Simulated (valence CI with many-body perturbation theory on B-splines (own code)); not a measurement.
Values are calculated unless marked as measured or tabulated.
Bh43+: what each term of the Hamiltonian does

Method: configuration interaction combined with many-body perturbation theory (CI+MBPT): four valence electrons over a frozen Dirac-Fock core [Kr] 4d10 4f14, a basis of 11 s, 11 p, 9 d, 7 f, 5 g, 2 h, 1 i functions for each j, with the one-electron correlation potential Σ1, the two-electron term Σ2, the three-electron term Σ3, Breit, model QED; selected CI, second order for the rest (own B-spline code, finite nucleus).

The last digits are not significant, and no measured levels were compared; by estimate large intervals hold to a few tenths of a per cent, small ones and those within an open d or f shell to about a per cent. The list stops below the first excitations out of the core. The start configuration was taken from a lighter ion of the sequence.

Each rung adds one term. CI alone is the Dirac-Coulomb CI over the frozen core; QED comes last and gives the full result, which names the levels. Energies are above (5s^2 5p1/2^2) J=0 on the same rung, in cm⁻¹.

Levels are named by their leading jj configuration (3d3/2^4 stands for four electrons in 3d with j = 3/2), which in mixed levels can hold well under half, so a name can repeat and another be missing.

```tsv
Level	CI alone	Σ1	Σ2	Σ3	Breit	QED	Full
(5s^2 5p1/2 5p3/2) J=1	1565980	+8105	+5516	+339	-17161	+190	1562970
(5s^2 5p1/2 5p3/2) J=2	1593470	+8110	+4764	+238	-17283	+185	1589480
(5s 5p1/2^2 5p3/2) J=2	2376520	+7538	+7240	+419	-7225	-11543	2372950
(5s 5p1/2^2 5p3/2) J=1	2473900	+7620	-978	+219	-7334	-11356	2462070
```

The middle columns are the shifts that each term adds.

Q: How does the ionisation energy move along the ladder, and which term matters most?

A: CI alone 1886.2, + Σ1 1889.6, + Σ2 1891.0, + Σ3 1890.9, + Breit 1887.2, + QED 1887.0 eV. The largest step is Breit, -3.6 eV, with Σ1 about as large (3.4).

The run behind this took 84 s on one thread of Arm Neoverse V2. The host was shared, so the time is rough.
